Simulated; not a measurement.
Reactions of C$_{2}$H$_{6}$O$_{2}$Si$_{2}$ (`O[SiH2]O[SiH]1C=C1`).

Isolated molecules relaxed with PBE0-D4/def2-TZVP; ΔE leaves out vibrations. CBS: MP2 limit from def2 TZ/QZ plus the TZ coupled-cluster correction, frozen cores. This one scheme is used for every species, atoms too. DFT in def2-TZVPP. No spin–orbit coupling; open shells (•) take unrestricted orbitals. Spin–orbit coupling would lower the free atoms: a little for C, O, Si. One conformer a species, not always the lowest.

```json
{"reaction": "`O[SiH2]O[SiH]1C=C1` → `O[SiH]1C=C1` + `O[SiH]`", "ωB97M-V (kJ/mol)": "300", "CCSD(T)/CBS(def2) (kJ/mol)": "309"}
{"reaction": "`O[SiH2]O[SiH]1C=C1` + `N#CN` → `N#CN[SiH2]O` + `O[SiH]1C=C1`", "ωB97M-V (kJ/mol)": "51", "CCSD(T)/CBS(def2) (kJ/mol)": "51"}
{"reaction": "`O[SiH2]O[SiH]1C=C1` → 2 C• + 6 H• + 2 O• + 2 Si•", "ωB97M-V (kJ/mol)": "4765", "CCSD(T)/CBS(def2) (kJ/mol)": "4762"}
{"reaction": "`O[SiH2]O[SiH]1C=C1` + `CC=N` → `C1=C[SiH2]1` + `CC(=N)O[SiH2]O`", "ωB97M-V (kJ/mol)": "105", "CCSD(T)/CBS(def2) (kJ/mol)": "114"}
{"reaction": "`O[SiH2]O[SiH]1C=C1` → `O[SiH2]C#C[SiH2]O`", "ωB97M-V (kJ/mol)": "70", "CCSD(T)/CBS(def2) (kJ/mol)": "58"}
{"reaction": "`O[SiH2]O[SiH]1C=C1` + H₂ → `C1=C[SiH2]1` + `O[SiH2]O`", "ωB97M-V (kJ/mol)": "94", "CCSD(T)/CBS(def2) (kJ/mol)": "96"}
{"reaction": "`O[SiH2]O[SiH]1C=C1` + H–F → `F[SiH]1C=C1` + `O[SiH2]O`", "ωB97M-V (kJ/mol)": "-29", "CCSD(T)/CBS(def2) (kJ/mol)": "-22"}
{"reaction": "`O[SiH2]O[SiH]1C=C1` + H₂O → `O[SiH]1C=C1` + `O[SiH2]O`", "ωB97M-V (kJ/mol)": "9", "CCSD(T)/CBS(def2) (kJ/mol)": "15"}
{"reaction": "`O[SiH2]O[SiH]1C=C1` + `FCCl` → `Cl[SiH]1C=C1` + `O[SiH2]OCF`", "ωB97M-V (kJ/mol)": "6", "CCSD(T)/CBS(def2) (kJ/mol)": "10"}
{"reaction": "`O[SiH2]O[SiH]1C=C1` + HCl → `Cl[SiH]1C=C1` + `O[SiH2]O`", "ωB97M-V (kJ/mol)": "11", "CCSD(T)/CBS(def2) (kJ/mol)": "13"}
```

Largest T1 diagnostic: 0.016, for `O[SiH]`.

Wall-clock times of runs on species here (2 to 13 atoms): PBE0-D4/def2-TZVPP single point (18 runs), 0.05 to 5.5 s each on 2 to 4 threads, plus one NVIDIA H100 GPU for one of the runs; PBE0-D4/def2-TZVP vibrational analysis (15 runs), 0.15 s to 4.1 min each on 2 to 4 threads. They ran on various AMD EPYC, Arm Neoverse and Intel Xeon processors (where recorded). Some hosts and some GPUs were shared, so the times are rough. The program was a development build.
